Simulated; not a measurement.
Results of a calculation; reference values are marked as such.
The hassium ion Hs10+, configuration [Rn] 5f12 (the NIST ground configuration).

Level of theory: scalar-relativistic Kohn-Sham, BLYP, spin-polarised, spherical densities, finite nucleus; open shells are filled with parallel spins first (spin-orbit coupling, left out, can overturn this in heavy ions); Fermi nuclear charge, rms radius 5.97 fm (estimated from 0.836 A^(1/3) + 0.57 fm) (a radial shooting solver on a logarithmic mesh with Libxc functionals).

Energy parts (eV):
part                       energy
total                 -1156491.50
kinetic                1485569.62
electron-nucleus      -3025908.77
Hartree                 401036.89
exchange-correlation    -17189.23

Orbitals (lengths in bohr, moments of r in powers of bohr; r(90%) holds 90 % of the orbital's charge):
| orbital | occ. | eigenvalue (eV) | <1/r> | <r^4> | r(90%) | <r> |
|---|---|---|---|---|---|---|
| 1s down | 1 | -174299.4 | 170.6 | 7.842e-08 | 0.0199 | 0.01051 |
| 1s up | 1 | -174299.4 | 170.6 | 7.842e-08 | 0.0199 | 0.01051 |
| 2s up | 1 | -34982.96 | 40.31 | 9.792e-06 | 0.0696 | 0.04408 |
| 2s down | 1 | -34982.94 | 40.31 | 9.792e-06 | 0.0696 | 0.04408 |
| 2p up | 3 | -26994.02 | 29.84 | 0.00001107 | 0.0717 | 0.04358 |
| 2p down | 3 | -26994.00 | 29.84 | 0.00001107 | 0.0717 | 0.04358 |
| 3s up | 1 | -9393.948 | 14.50 | 0.0003465 | 0.169 | 0.1147 |
| 3s down | 1 | -9393.463 | 14.50 | 0.0003465 | 0.169 | 0.1147 |
| 3p up | 3 | -7249.892 | 11.65 | 0.0004871 | 0.185 | 0.1231 |
| 3p down | 3 | -7249.356 | 11.65 | 0.0004871 | 0.185 | 0.1231 |
| 3d up | 5 | -5843.329 | 10.56 | 0.0003889 | 0.175 | 0.1133 |
| 3d down | 5 | -5842.895 | 10.56 | 0.0003888 | 0.175 | 0.1133 |
| 4s up | 1 | -2737.708 | 6.354 | 0.006525 | 0.350 | 0.2449 |
| 4s down | 1 | -2737.394 | 6.354 | 0.006525 | 0.350 | 0.2449 |
| 4p up | 3 | -2042.485 | 5.270 | 0.01018 | 0.392 | 0.2719 |
| 4p down | 3 | -2042.232 | 5.270 | 0.01017 | 0.392 | 0.2719 |
| 4d up | 5 | -1506.690 | 4.729 | 0.01239 | 0.413 | 0.2807 |
| 4d down | 5 | -1506.400 | 4.729 | 0.01238 | 0.413 | 0.2807 |
| 4f up | 7 | -994.2273 | 4.379 | 0.01158 | 0.408 | 0.2677 |
| 4f down | 7 | -993.7640 | 4.379 | 0.01157 | 0.408 | 0.2677 |
| 5s up | 1 | -798.7123 | 2.996 | 0.09706 | 0.684 | 0.4866 |
| 5s down | 1 | -797.3985 | 2.999 | 0.09688 | 0.684 | 0.4863 |
| 5p up | 3 | -569.1750 | 2.488 | 0.1713 | 0.789 | 0.5579 |
| 5p down | 3 | -567.5644 | 2.490 | 0.1711 | 0.789 | 0.5577 |
| 5d up | 5 | -376.6129 | 2.124 | 0.2959 | 0.908 | 0.6308 |
| 5d down | 5 | -374.9000 | 2.125 | 0.2963 | 0.909 | 0.6307 |
| 6s up | 1 | -253.7774 | 1.380 | 1.594 | 1.38 | 0.9850 |
| 6s down | 1 | -252.6097 | 1.377 | 1.607 | 1.38 | 0.9869 |
| 5f up | 7 | -197.9127 | 1.699 | 0.7252 | 1.14 | 0.7604 |
| 5f down | 5 | -196.2890 | 1.697 | 0.7340 | 1.15 | 0.7619 |
| 6p up | 3 | -188.8926 | 1.117 | 3.278 | 1.65 | 1.178 |
| 6p down | 3 | -188.1021 | 1.114 | 3.311 | 1.66 | 1.181 |
| 6d up | 0 | -132.9922 | 0.8900 | 7.632 | 2.05 | 1.448 |
| 6d down | 0 | -132.5306 | 0.8866 | 7.721 | 2.05 | 1.453 |
| 7s up | 0 | -118.1666 | 0.7006 | 20.20 | 2.59 | 1.881 |
| 7s down | 0 | -117.9069 | 0.6993 | 20.35 | 2.59 | 1.884 |

The highest occupied level is 6p down at -188.10 eV. The density falls to 0.001 e/bohr^3 at r = 2.47 bohr. For comparison, the ionisation energy in NIST's Atomic Spectra Database is 206 eV (theoretical). In exact Kohn-Sham theory the highest level is minus the ionisation energy, but local and semilocal functionals leave it too shallow, through self-interaction and a potential that decays too fast; potentials with the right tail come closer. Spin moment in Bohr magnetons: 2. The electron density at the nucleus is 2.822e+07 e/bohr^3 (large components only). The spin density at the nucleus is -18.54 e/bohr^3 (1s 0.03, 2s -4.55, 3s -30.64, 4s 28.23, 5s -76.07, 6s 64.45). Summed over all electrons, <r^2> = 29.59 bohr^2, which gives a Langevin (diamagnetic) susceptibility term of -23.4 x 10^-6 cm^3/mol.

The calculation behind this needed 0.37 s (wall time) on one thread (processor not recorded).
